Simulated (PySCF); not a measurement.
# Match the barriers

Saddle point of CH7ClOSi, singlet (CH₆OSi ([CH3][O][SiH3]) + HCl → SiH₃Cl ([SiH3][Cl]) + CH₄O ([CH3][OH]); bonds formed: Si1–Cl8, O2–H7; bonds broken: Si1–O2, H7–Cl8), PBE0-D4/def2-TZVP structure:

Si1  (-0.956, 0.253, 0.944)
O2  (0.633, 0.128, 0.021)
C3  (0.897, -0.805, -1.035)
H4  (-0.896, 0.525, 2.392)
H5  (-2.161, 0.620, 0.170)
H6  (-1.009, -1.255, 0.903)
H7  (0.812, 1.103, -0.156)
Cl8  (-0.203, 2.546, 0.600)
H9  (1.976, -0.877, -1.163)
H10  (0.489, -1.763, -0.720)
H11  (0.418, -0.475, -1.957)
(Å)

Computed with PySCF 2.14 with density fitting (its default auxiliary sets; JK sets also for MP2 and CCSD(T)) (basis: def2-TZVPP, with def2-QZVPP for the basis limit); correlated methods freeze the cores. Extrapolation: Hartree–Fock as exp(−7.88 √X), correlation as X^−2.97. Four methods, as single points on the PBE0-D4 structures, gave these electronic barriers from the start structure: 64.5, 70.5, 86.3, 112.3 kJ/mol.

Task: The methods were, in alphabetical order, CCSD(T), HF, PBE-D4, r2SCAN-D4. Which gave which? (Judge from chemistry; the calculation decides.)

Result: By the calculation: PBE-D4 64.5; r2SCAN-D4 70.5; CCSD(T) 86.3; HF 112.3 kJ/mol. For comparison, CCSD(T) at an estimated basis limit (MP2 extrapolated from triple and quadruple zeta, plus CCSD(T) − MP2 in triple zeta) gives 77.5 kJ/mol.

No T1 diagnostic of these runs exceeds 0.011.

Hydrogen chloride, the by-product of chloride precursors, can attack films and sites by steps of this kind.

Labels in which every atom is bracketed show which atoms are joined, not bond orders.

For scale, one of the runs: CCSD(T)/def2-TZVPP, 244 basis functions, launched by `OMP_NUM_THREADS=4 python run.py`. Time: 21 min of wall clock on 4 CPU threads of an Arm Neoverse V1; the host was shared. Peak host memory: 4.9 GiB.
